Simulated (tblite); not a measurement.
Input of a run (GFN2-xTB geometry optimisation, gas phase (tblite 0.8.0)), started from a force field or distance geometry:
```
{"job": {"kind": "relax", "xc": "GFN2-xTB", "basis": "xTB"}, "charge": 0, "multiplicity": 2}
C      0.698800    -0.723900     1.516900
C      0.733500     0.337700     0.447700
C      2.006900     0.152100    -0.387200
F      0.868300     1.554200     1.071200
C     -0.549000     0.406500    -0.397500
C     -0.822900    -0.851500    -1.237300
C     -1.782700     0.740700     0.440600
H      0.483900    -0.425300     2.543500
H      0.798000    -1.773200     1.273100
H      2.046900     0.926600    -1.161600
H      2.042300    -0.827500    -0.874800
H      2.892500     0.269700     0.228200
H     -0.429000     1.248100    -1.094000
H     -1.721100    -0.726900    -1.838900
H     -0.963300    -1.723400    -0.599100
H     -0.000500    -1.054400    -1.916900
H     -1.625000     1.653700     1.031600
H     -2.658100     0.897100    -0.196000
H     -2.029200    -0.071000     1.143000
```

Output (eV, eV/Å):
```
step      E/eV     max force
  0    -642.76071    1.709
  1    -642.82304    0.404
  2    -642.83263    0.170
  3    -642.83540    0.152
  4    -642.84000    0.208
  5    -642.84339    0.169
  6    -642.84563    0.121
  7    -642.84696    0.080
  8    -642.84825    0.110
  9    -642.84927    0.078
 10    -642.84998    0.071
 11    -642.85049    0.047
 12    -642.85099    0.077
 13    -642.85144    0.067
 14    -642.85173    0.039
 15    -642.85188    0.025
 16    -642.85197    0.027
 17    -642.85205    0.026
 18    -642.85211    0.018
 19    -642.85216    0.017
 20    -642.85221    0.024
 21    -642.85228    0.035
 22    -642.85240    0.037
 23    -642.85252    0.022
 24    -642.85262    0.021
 25    -642.85269    0.019
 26    -642.85276    0.023
 27    -642.85284    0.027
 28    -642.85292    0.022
 29    -642.85298    0.018
 30    -642.85304    0.016
 31    -642.85307    0.015
 32    -642.85310    0.011
 33    -642.85313    0.011
 34    -642.85316    0.019
 35    -642.85321    0.024
 36    -642.85328    0.024
 37    -642.85337    0.025
 38    -642.85344    0.021
 39    -642.85351    0.021
 40    -642.85357    0.021
 41    -642.85364    0.019
 42    -642.85372    0.019
 43    -642.85378    0.019
 44    -642.85384    0.019
 45    -642.85388    0.015
 46    -642.85391    0.012
 47    -642.85394    0.011
 48    -642.85397    0.016
 49    -642.85401    0.017
 50    -642.85404    0.018
 51    -642.85409    0.015
 52    -642.85413    0.017
 53    -642.85419    0.017
 54    -642.85424    0.017
 55    -642.85428    0.014
 56    -642.85431    0.013
 57    -642.85434    0.013
 58    -642.85436    0.011
 59    -642.85438    0.007
```

**Question.** Summarise the run.

**Answer.** The energy falls by 9.0 kJ/mol over 59 L-BFGS steps, the largest force on an atom goes from 1.71 to 0.007 eV/Å, and the atoms move by 0.067 Å rms after alignment. The bond that changes most is C1–C2 (ends: carbon bonded to C and 2 H; carbon bonded to 3 C and F), which shortens by 0.039 Å. Bonds longer at the end by more than 0.005 Å: 2 of 18; shorter: 9. Among the angles that change most is C1–C2–C3, from 108.7° to 111.9°. The energy never rose by more than 1e-5 eV on the way. The first step brought 67 % of the lowering.

**Question.** What are the final bond lengths?

**Answer.** C1–C2 1.468 Å, C2–C3 1.535 Å, C2–F4 1.401 Å, C2–C5 1.563 Å, C5–C6 1.524 Å, C5–C7 1.527 Å, C1–H8 1.071 Å, C1–H9 1.070 Å, C3–H10 1.087 Å, C3–H11 1.084 Å, C3–H12 1.087 Å, C5–H13 1.096 Å, C6–H14 1.088 Å, C6–H15 1.087 Å, C6–H16 1.086 Å, C7–H17 1.087 Å, C7–H18 1.088 Å, C7–H19 1.088 Å. Numbering counts from 1 in the input's order; the species is `[CH2][C@](C)(F)C(C)C` [radical].

Its GFN2-xTB frequencies are all real (lowest 69 cm⁻¹). 3 starts were optimised and ended at 0.00, 0.00 and 0.28 kcal/mol (GFN2-xTB); the lowest of these is shown.

Shape of the structure used: `[CH2:1][C@:2]([CH3:3])([F:4])[CH:5]([CH3:6])[CH3:7]`: C1–C2–C5–C6 -67°.

One conformer stands for the species.

All values are computed, not measured.

Wall times with 19 atoms in the input: GFN2-xTB geometry optimisation, 0.27 s; GFN2-xTB harmonic vibrations run, 0.46 s. They ran on one thread of Arm Neoverse V2. Each time covers all that its run computed. The hosts were shared with other jobs, which can slow a run.
